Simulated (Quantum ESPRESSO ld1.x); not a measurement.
Question: Species: the protactinium ion Pa40+. Configuration: [Kr] 4d10 4f5. Calculated with ld1.x of Quantum ESPRESSO 7.5: scalar-relativistic Kohn-Sham, LDA (Slater exchange, VWN5 correlation), spin-polarised, spherical densities, point nucleus; open shells are filled with parallel spins first. Some entries of the table are withheld. Estimate them.

| orbital | occ. | eigenvalue (eV) | r(max) (bohr) |
|---|---|---|---|
| 1s down | 1 | -114578 | 0.0083 |
| 1s up | 1 | -114578 | 0.0083 |
| 2s up | 1 | -22637.8 | 0.049 |
| 2s down | 1 | -22637.4 | 0.049 |
| 2p up | 3 | -19139.5 | 0.042 |
| 2p down | 3 | -19139.1 | 0.042 |
| 3s up | 1 | -6874.70 | 0.139 |
| 3s down | 1 | -6866.71 | 0.139 |
| 3p up | 3 | -5898.91 | 0.141 |
| 3p down | 3 | -5890.57 | 0.141 |
| 3d up | 5 | -5046.39 | 0.116 |
| 3d down | 5 | -5039.79 | 0.116 |
| 4s up | 1 | -2796.21 | 0.301 |
| 4s down | 1 | -2785.34 | 0.301 |
| 4p up | 3 | -2457.66 | 0.319 |
| 4p down | 3 | -2447.53 | 0.322 |
| 4d up | 5 | (1) | (2) |
| 4d down | 5 | (3) | (4) |
| 4f up | 5 | -1797.80 | 0.267 |
| 4f down | 0 | -1786.10 | 0.267 |
| 5s up | 0 | -1483.55 | 0.567 |
| 5s down | 0 | -1478.57 | 0.572 |
| 5p up | 0 | -1342.75 | (5) |
| 5p down | 0 | -1338.29 | (6) |

Answer: 
(1) 4d up eigenvalue (eV): -2125.77
(2) 4d up r(max) (bohr): 0.319
(3) 4d down eigenvalue (eV): -2115.73
(4) 4d down r(max) (bohr): 0.319
(5) 5p up r(max) (bohr): 0.610
(6) 5p down r(max) (bohr): 0.610

The calculation behind this needed 0.91 s on one thread (processor not recorded).
